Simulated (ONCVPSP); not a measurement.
# Before and after: ONCV potential for Pu (Z = 94)

```
Element                 : plutonium (Pu)
Generator               : ONCVPSP 4.0.1
Type                    : optimised norm-conserving Vanderbilt (ONCV)
Functional              : PBE
Relativity              : scalar-relativistic
Frozen core             : [Xe] 4f14 5d10
Valence charge          : 16
Reference configuration : 5f6 6s2 6p6 7s2
Partial waves           : 6s+7s: rc 2.50 bohr, ncon 4, nbas 8, qcut 6.3 1/bohr, 3 projectors, debl 3.2 Ha; 6p: rc 1.80 bohr, ncon 3, nbas 7, qcut 4.7 1/bohr, 2 projectors, debl 3.1 Ha; d scattering state at 0.4 Ha: rc 2.40 bohr, ncon 3, nbas 7, qcut 3.7 1/bohr, 2 projectors, debl 0.9 Ha; 5f: rc 1.40 bohr, ncon 3, nbas 8, qcut 14 1/bohr, 2 projectors, debl 1.1 Ha
Local potential         : polynomial inside 1.10 bohr (lpopt 5, dvloc0 1 Ha)
Core correction         : Teter function, fcfact 4.5, rcfact 1.4
```

In the d channel the program set the typed energies aside and used 0.050, 0.950 Ha.

All-electron outer shells of the reference configuration (PBE, scalar-relativistic, ld1.x):

| shell | level (eV) | outermost node (bohr) | outermost maximum (bohr) |
| --- | --- | --- | --- |
| 6s | -49.01 | 0.75 | 1.29 |
| 6p | -22.38 | 0.85 | 1.56 |
| 7s | -3.85 | 1.69 | 3.47 |
| 5f | -1.97 | 0.42 | 0.99 |

Change: all radii but the core radius scaled by about 1.16 (s 2.88, p 2.08, d 2.78, f 1.62 bohr); local potential polynomial inside 1.28 bohr (lpopt 5, dvloc0 1 Ha).

Cutoffs: the cutoffs (Ha) at which the residual kinetic energy of the hardest occupied pseudo-wave falls to 1 and 0.1 mHa per electron; they do not see the model core or the augmentation charge, which bear on the density cutoff. Errors are all-electron minus pseudo energies relative to the spin-unpolarised reference configuration.

Problem. Predict the effect on cutoff, ghosts and configuration errors.

Solution. The potential gets softer (60 Ha and 70 Ha → 46 Ha and 53 Ha); the bound ghosts move from p, s to s; of the 3 tests that both files solve, the error grows in 0 and shrinks in 1 by more than 15 % and 0.3 meV (median size 12.1 → 4.2 meV). A larger radius leaves more room for a smooth pseudo-wave, so fewer plane waves are needed.

```csv
quantity,base,changed
"cutoff, loose",60 Ha,46 Ha
"cutoff, tight",70 Ha,53 Ha
loose cutoff by channel,"s 11 Ha, p 13 Ha, f 60 Ha","s 10.0 Ha, p 8.8 Ha, f 46 Ha"
bound ghosts,"s, p",s
GHOST(+) flags under 300 eV,d at 53.0 eV,"p at 71.8 eV, d at 96.9 eV"
tests with a reliable result,3 of 4,3 of 4
"error for 5f6 6s2 6p6 7s1, meV [ΔE 6.33 eV]",-4.2,-4.1
"error for 5f6 6s2 6p6 7s0, meV [ΔE 18.05 eV]",-12,-12
"error for 5f6 6s2 6p6 7s0 7p1, meV [ΔE 10.23 eV]",-12,-4.2
"rms error of d²Exc/dni dnj with the model core, mHa",1.54,1.71
```

 A true bound ghost makes a file unfit for plane-wave use even where its test errors are small: the radial tests pick states by their node count and pass the ghost by.

Time and hardware: of two timed runs behind this, the shorter needed 8.1 s of wall time and the longer 8.3 s, on one thread (processor not recorded).
